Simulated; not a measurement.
Cost and result for the atomization energy of C3H7OSb, SMILES `C[CH]1C[O][SbH]1` (12 atoms, 12 bonds).

```xyz
12

C     0.723    0.240    1.361
C     0.337   -0.364    0.028
C    -0.220    0.643   -0.991
O    -1.640    0.570   -0.868
Sb   -1.663   -1.232   -0.009
H     0.964   -0.524    2.104
H     1.603    0.883    1.251
H    -0.081    0.860    1.768
H     1.126   -1.001   -0.371
H     0.085    0.366   -2.010
H     0.111    1.673   -0.804
H    -1.345   -2.115   -1.461
```

The species carries charge 0 and has multiplicity 1. Correlated methods include outer-core shells of Sb, which these sets cover unevenly. Sb: def2 effective core potential. Geometry: relaxed with PBE0-D4/def2-TZVP. Program: an electronic-structure code. All runs use 4 threads of an Intel Xeon 6975P-C on a shared host. Times are those of one run each, without the atoms' runs, and a repeat can differ threefold. Electronic energies, without spin–orbit coupling; frozen cores. CCSD(T)/CBS adds CCSD(T) − MP2 in def2-TZVPP to the MP2 limit, and its time is that of the two runs behind it. T1 = 0.014. With those shells the extrapolation isn't a true limit. B3LYP takes the VWN-RPA correlation (the form of Gaussian; ORCA's B3LYP/G).

CCSD(T)/CBS is a level of theory with its own doubt, some kJ/mol a heavy atom from the limit and from the frozen cores, so smaller differences don't rank the functionals.

```json
{"level": "PBE-D4/def2-TZVPP (with forces)", "functions": "272", "wall time": "2.1 s", "atomization (kJ/mol)": "4513.8", "difference from CCSD(T)/CBS": "103.9", "per bond": "8.7"}
{"level": "PBE0-D4/def2-TZVPP", "functions": "272", "wall time": "2.1 s", "atomization (kJ/mol)": "4414.9", "difference from CCSD(T)/CBS": "5.0", "per bond": "0.4"}
{"level": "r2SCAN-D4/def2-TZVPP (with forces)", "functions": "272", "wall time": "3.1 s", "atomization (kJ/mol)": "4402.5", "difference from CCSD(T)/CBS": "-7.4", "per bond": "-0.6"}
{"level": "B3LYP-D4/def2-TZVPP (with forces)", "functions": "272", "wall time": "3.7 s", "atomization (kJ/mol)": "4403.6", "difference from CCSD(T)/CBS": "-6.3", "per bond": "-0.5"}
{"level": "B2PLYP/def2-TZVPP", "functions": "272", "wall time": "4.6 s", "atomization (kJ/mol)": "4346.0", "difference from CCSD(T)/CBS": "-63.9", "per bond": "-5.3"}
{"level": "ωB97X-V/def2-TZVPP", "functions": "272", "wall time": "5 s", "atomization (kJ/mol)": "4421.7", "difference from CCSD(T)/CBS": "11.8", "per bond": "1.0"}
{"level": "ωB97M-V/def2-TZVPP (with forces)", "functions": "272", "wall time": "7.5 s", "atomization (kJ/mol)": "4401.1", "difference from CCSD(T)/CBS": "-8.8", "per bond": "-0.7"}
{"level": "MP2/def2-QZVPP", "functions": "520", "wall time": "20 s", "atomization (kJ/mol)": "4411.8", "difference from CCSD(T)/CBS": "1.9", "per bond": "0.2"}
{"level": "CCSD(T)/def2-TZVPP", "functions": "272", "wall time": "100 s", "atomization (kJ/mol)": "4284.2", "difference from CCSD(T)/CBS": "-125.7", "per bond": "-10.5"}
{"level": "CCSD(T)/CBS(def2)", "functions": "–", "wall time": "2.1 min", "atomization (kJ/mol)": "4409.9", "difference from CCSD(T)/CBS": "0.0", "per bond": "0.0"}
```

In def2-TZVPP, CCSD(T) changes the Hartree–Fock value by +1212.4 kJ/mol (the triples alone add +78.0 kJ/mol) and MP2 changes it by +1264.8 kJ/mol; breaking electron pairs costs correlation energy, which Hartree–Fock lacks. The D4 term adds +47.0 kJ/mol with B3LYP and +24.4 kJ/mol with PBE0; it sums over pairs of atoms, weighted by their polarisabilities, and B3LYP, whose exchange is more repulsive, gets the larger term. From PBE to PBE0 (25 % exact exchange), in def2-TZVPP and without D4, the atomization energy moves by −94.3 kJ/mol: exact exchange takes away binding that semilocal exchange gives to molecules.
